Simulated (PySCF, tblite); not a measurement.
Compound: C8H16N2.
Numbering: `[CH3:1][C@@H:2]1[CH2:3][CH2:4][CH2:5][N:6]([CH:7]2[CH2:8][CH2:9]2)[NH:10]1` (hydrogens: H11, H12, H13 on C1; H14 on C2; H15, H16 on C3; H17, H18 on C4; H19, H20 on C5; H21 on C7; H22, H23 on C8; H24, H25 on C9; H26 on N10)

Geometry (GFN2-xTB, Å), atoms numbered from 1 in this order:
```xyz
26
C8H16N2 angstrom
C      2.4903    1.4331   -0.1848
C      1.5713    0.3155    0.2933
C      1.9085   -1.0279   -0.3719
C      0.8971   -2.0800    0.0800
C     -0.5245   -1.5696   -0.1525
N     -0.6789   -0.3008    0.5470
C     -2.0396    0.1354    0.6402
C     -2.3904    1.5822    0.7328
C     -2.7804    0.8038   -0.4920
N      0.1898    0.6906    0.0365
H      2.2245    2.3660    0.3043
H      3.5253    1.1948    0.0458
H      2.3975    1.5678   -1.2610
H      1.6569    0.2066    1.3802
H      1.8584   -0.9114   -1.4591
H      2.9217   -1.3371   -0.1123
H      1.0260   -2.2685    1.1473
H      1.0482   -3.0174   -0.4584
H     -1.2524   -2.2769    0.2495
H     -0.7133   -1.4595   -1.2371
H     -2.6085   -0.5576    1.2504
H     -3.1626    1.8771    1.4264
H     -1.5822    2.2889    0.6382
H     -3.8198    0.5545   -0.6420
H     -2.2498    1.0123   -1.4084
H      0.0659    0.8006   -0.9790
```

Method used: PBE0/pcSseg-1 in PySCF (dipole) on a GFN2-xTB geometry, gas phase.

Masses are those of the commonest isotopes; rigid-rotor values at the optimised geometry. The values belong to one conformer with, in the numbering `[CH3:1][C@@H:2]1[CH2:3][CH2:4][CH2:5][N:6]([CH:7]2[CH2:8][CH2:9]2)[NH:10]1`, C5–N6–C7–C8 -152°, C1–C2–C3–C4 -176°, C2–C3–C4–C5 52°, C3–C4–C5–N6 -56°, C4–C5–N6–C7 -168°.

What are A, B and C (MHz)?

Ia = 229.19, Ib = 511.27, Ic = 673.18 u·Å²; 505379 MHz·u·Å²/I gives A = 2205, B = 988.5, C = 750.7 MHz.

What kind of rotor is it?

An asymmetric top: κ = (2 × 988.5 − 2205 − 750.7)/(2205 − 750.7) = -0.67.

Is it planar, by Δ = Ic − Ia − Ib?

Not planar: Δ = Ic − Ia − Ib = -67.28 u·Å². For a rigid frame Δ = −2 Σ m c², so Σ m c² = 33.64 u·Å² lies off the ab plane: 16.24 from hydrogen and 17.40 from heavier atoms. The atom farthest from that plane is 1.71 Å away.

Which lines would a microwave search look for?

The dipole components are |μa| = 0.63 D, |μb| = 0.85 D, |μc| = 0.89 D. Intensities carry the squares of the components, which stand as 0.50 : 0.90 : 1.00 (a : b : c). Some lines, for components of 0.1 D or more:

| type | branch | J(Ka,Kc) | MHz | lower level (cm⁻¹) |
| --- | --- | --- | --- | --- |
| c | Q | 4(1,4) ← 4(0,4) | 513 | 0.565 |
| b | Q | 2(1,1) ← 2(0,2) | 1724 | 0.173 |
| b | Q | 4(1,3) ← 4(0,4) | 2873 | 0.565 |
| b | R | 1(1,1) ← 0(0,0) | 2956 | 0.000 |
| c | R | 1(1,0) ← 0(0,0) | 3194 | 0.000 |
| a | R | 2(0,2) ← 1(0,1) | 3447 | 0.058 |
| b | Q | 5(1,4) ← 5(0,5) | 3812 | 0.838 |
| b | R | 2(1,2) ← 1(0,1) | 4457 | 0.058 |
| b | R | 5(1,4) ← 4(2,3) | 6238 | 0.757 |
| b | Q | 3(3,0) ← 3(2,1) | 6544 | 0.531 |
| a | R | 4(3,1) ← 3(3,0) | 7028 | 0.750 |
| c | R | 3(2,1) ← 2(1,1) | 9022 | 0.230 |
| b | Q | 4(4,1) ← 4(3,2) | 9298 | 0.984 |
| b | R | 4(2,3) ← 3(1,2) | 10246 | 0.416 |
| b | R | 3(3,1) ← 2(2,0) | 11882 | 0.353 |
| b | R | 3(3,0) ← 2(2,1) | 11916 | 0.352 |
| b | R | 4(3,2) ← 3(2,1) | 13554 | 0.531 |
| c | R | 4(3,1) ← 3(2,1) | 13573 | 0.531 |
| b | R | 5(3,3) ← 4(2,2) | 15115 | 0.772 |
| c | R | 5(3,2) ← 4(2,2) | 15187 | 0.772 |
| b | R | 4(4,1) ← 3(3,0) | 16308 | 0.750 |

Estimate the classical rotational partition function at 10 K, 25 K and 50 K.

Point group C1, symmetry number σ = 1; q = (√π/σ)·√((kT/h)³/(ABC)), k/h = 20836.6 MHz/K: 4170 at 10 K, 16500 at 25 K, 46600 at 50 K.

Its GFN2-xTB frequencies are all real (lowest 57 cm⁻¹). No vibrational averaging or centrifugal distortion is included, and the geometry carries the error of its method. A rigid rotor knows nothing of inversion at nitrogen or internal rotation, which can split or shift real lines. Quadrupole hyperfine structure (14N) is left out.

Cost: about 3 min of CPU time on one thread; the machine was shared, so the figure is rough. This is the PBE0/pcSseg-1 job that gave the dipole, with the shieldings it also computed.
